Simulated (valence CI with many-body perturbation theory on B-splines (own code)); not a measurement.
Values are calculated unless marked as measured or tabulated.
# Run record, Rg29+

Level of theory: configuration interaction combined with many-body perturbation theory (CI+MBPT): four valence electrons over a frozen Dirac-Fock core [Xe] 4f14 5d10, a basis of 7 s, 7 p, 7 d, 7 f, 4 g, 2 h functions for each j, with the one-electron correlation potential Σ1 (screened to all orders), the two-electron term Σ2, the three-electron term Σ3, Breit, model QED; selected single and double excitations, second order for the rest, scaled by the run's own slope (own B-spline code, finite nucleus).

Command, and the settings that its task file holds:

```sh
python run_cv.py task.json out
```

```
atom Rg  Z=111  mass_number=282  rms_radius_fm=6.0522
core [Xe] 4f14 5d10
valence 5f2 6s2
avg = 1
basis = M
beyond = 1
breit = 1
cap = 32000
capref = 2200
cscale = 1
de = 0.0
dress = 0
eps = 2e-08
extrap = 1
h = 0.27
hh = 1
l2 = 3
lcore = 6
maxit = 60
n2 = 5
natural = 1
nlev = 190
nno = [4, 4, 4, 5, 3, 2]
nroot = 40
nsp = [3, 3, 3, 2, 1, 0]
pt2 = 1
qed = 1
rpa = 1
s1 = 1
s2 = 1
s3 = 1
screen = 1
tol = 2e-05
whole = 1
```

(1) Roughly how long does this run take on one core of Intel(R) Xeon(R) Processor @ 2.30GHz, and how much memory?

Log. The first blocks belong to the next ion, which gives the ionisation energy. Fields: 2J, parity (1 odd), roots, reference size, generating configurations, candidates as configurations/state functions, variational space P, stored matrix elements, Davidson steps; e2 is the range of second-order energies in hartree. The first line gives the box (bohr), its intervals, the orbitals and the steps of their self-consistent field. Window is the range of levels sought, series limit the energy at which the first omitted orbital would enter, core excitation an estimate of the first excitation out of the core, left out the lowest levels not solved, and shifts from estimates the range by which levels moved from their first estimate, all in cm⁻¹.

```
rmax 6.3 intervals 59 orbitals 61 references ['5f2 6s2', '5f3 6s', '5f4', '5f2 6s 6p', '5f3 6p'] scf 4 t 1.3
2J=9 par=1 roots 2 ref 23 generators 4 cand 1810/6119 P 720/2358 nnz 0 it 4
2J=9 par=1 roots 2 ref 23 generators 9 cand 4400/15198 P 1138/3781 nnz 3.9e+06 it 4
   second order: generators 14 cand 5172/16685 e2 -0.00002 -0.00001
2J=3 par=1 roots 2 ref 23 generators 5 cand 2476/5821 P 866/2275 nnz 0 it 5
2J=3 par=1 roots 2 ref 23 generators 11 cand 4626/11438 P 1360/3596 nnz 3.3e+06 it 4
   second order: generators 16 cand 5438/13384 e2 -0.00001 -0.00001
2J=5 par=1 roots 2 ref 28 generators 4 cand 2602/7387 P 809/2687 nnz 2.2e+06 it 5
2J=5 par=1 roots 2 ref 28 generators 11 cand 5642/16188 P 1353/4417 nnz 4.9e+06 it 5
   second order: generators 16 cand 5827/16756 e2 -0.00002 -0.00001
reference levels 1809, estimated 204, window 306563 1/cm; series limit 3204467, core excitation 1577813
2J=8 par=0 roots 23 ref 96 generators 14 cand 7151/55991 P 728/6394 nnz 7.9e+06 it 9
2J=8 par=0 roots 23 ref 96 generators 42 cand 26712/296240 P 3178/29240 nnz 1.2e+08 it 8
   second order: generators 63 cand 32763/404352 e2 -0.00045 -0.00005
2J=4 par=0 roots 20 ref 91 generators 14 cand 8948/65401 P 897/6394 nnz 7.5e+06 it 7
2J=4 par=0 roots 20 ref 91 generators 31 cand 20836/178436 P 4117/30249 nnz 1.1e+08 it 8
   second order: generators 57 cand 29800/291972 e2 -0.00011 -0.00003
2J=8 par=1 roots 14 ref 192 generators 4 cand 4207/42748 P 698/6393 nnz 7e+06 it 5
2J=8 par=1 roots 14 ref 192 generators 22 cand 18824/223960 P 3055/31618 nnz 1.4e+08 it 10
   second order: generators 42 cand 27036/339045 e2 -0.00013 -0.00008
2J=10 par=0 roots 16 ref 72 generators 10 cand 8382/71653 P 622/6387 nnz 8.9e+06 it 7
2J=10 par=0 roots 16 ref 72 generators 20 cand 17471/201383 P 2705/27346 nnz 1.2e+08 it 9
   second order: generators 36 cand 27186/324956 e2 -0.00026 -0.00004
2J=10 par=1 roots 12 ref 173 generators 4 cand 4119/39477 P 739/6399 nnz 6.8e+06 it 5
2J=10 par=1 roots 12 ref 173 generators 19 cand 18025/214869 P 3245/31977 nnz 1.4e+08 it 9
   second order: generators 40 cand 25957/335957 e2 -0.00008 -0.00005
2J=0 par=0 roots 7 ref 29 generators 9 cand 6608/13653 P 3078/6397 nnz 5e+06 it 5
2J=0 par=0 roots 7 ref 29 generators 28 cand 18131/42778 P 4577/9662 nnz 8.7e+06 it 5
   second order: generators 38 cand 24959/62297 e2 -0.00004 -0.00001
2J=2 par=0 roots 8 ref 51 generators 5 cand 6495/29564 P 1079/6385 nnz 8.2e+06 it 5
...
2J=18 par=0 roots 2 ref 7 generators 6 cand 6584/53850 P 1196/7884 nnz 1.5e+07 it 4
   second order: generators 11 cand 10119/92386 e2 -0.00003 -0.00002
2J=20 par=0 roots 2 ref 3 generators 2 cand 1022/3747 P 978/4371 nnz 5e+06 it 4
2J=20 par=0 roots 2 ref 3 generators 5 cand 4998/35062 P 1234/5417 nnz 7.2e+06 it 4
   second order: generators 11 cand 8315/62979 e2 -0.00002 -0.00002
2J=18 par=1 roots 1 ref 43 generators 1 cand 1612/8728 P 1014/4696 nnz 4.4e+06 it 4
2J=18 par=1 roots 1 ref 43 generators 3 cand 5299/38365 P 1513/7797 nnz 1.2e+07 it 5
   second order: generators 11 cand 15028/112239 e2 -0.00005 -0.00005
left out: unestimated 449397, estimated 404391, shifts from estimates -130 to 188
operators 9.2
```

The Davidson iterations converged.

The last digits are not significant, and no measured levels were compared; by estimate large intervals hold to a few tenths of a per cent, small ones and those within an open d or f shell to about a per cent. The start configuration was taken from a lighter ion of the sequence.

| Property | Result |
| --- | --- |
| Valence energy | -124.4606 hartree |
| Ionisation energy | 788.88 eV |
| Reference configurations for the orbitals | 5f2 6s2, 5f3 6s, 5f4, 5f2 6s 6p, 5f3 6p |
| Radial orbitals | 61 |
| Box radius | 6.282 bohr |
| Largest variational space | 31977 |
| Lowest levels | (5f5/2^4) J=4 0.0000, (5f5/2^4) J=2 2.498, (5f5/2^3 6s) J=4 4.729, (5f5/2^3 5f7/2) J=5 [a] 6.180, (5f5/2^3 6s) J=5 6.257, (5f5/2^4) J=0 7.705, (5f5/2^3 5f7/2) J=4 [a] 7.766, (5f5/2^3 5f7/2) J=1 [a] 8.155, (5f5/2^3 6s) J=1 8.340, (5f5/2^3 5f7/2) J=6 [a] 8.471, (5f5/2^3 6s) J=2 [a] 8.978, (5f5/2^3 5f7/2) J=3 [a] 8.986, (5f5/2^3 5f7/2) J=7 9.062, (5f5/2^3 5f7/2) J=2 [a] 9.093 eV |

Levels are named by their leading jj configuration (3d3/2^4 stands for four electrons in 3d with j = 3/2), which in mixed levels can hold well under half, so a name can repeat and another be missing. Letters in brackets count levels of one name in rising energy.

Answers

(1) 3.7 min on 1 thread of Intel(R) Xeon(R) Processor @ 2.30GHz (shared host), peak memory 1.3 GiB.
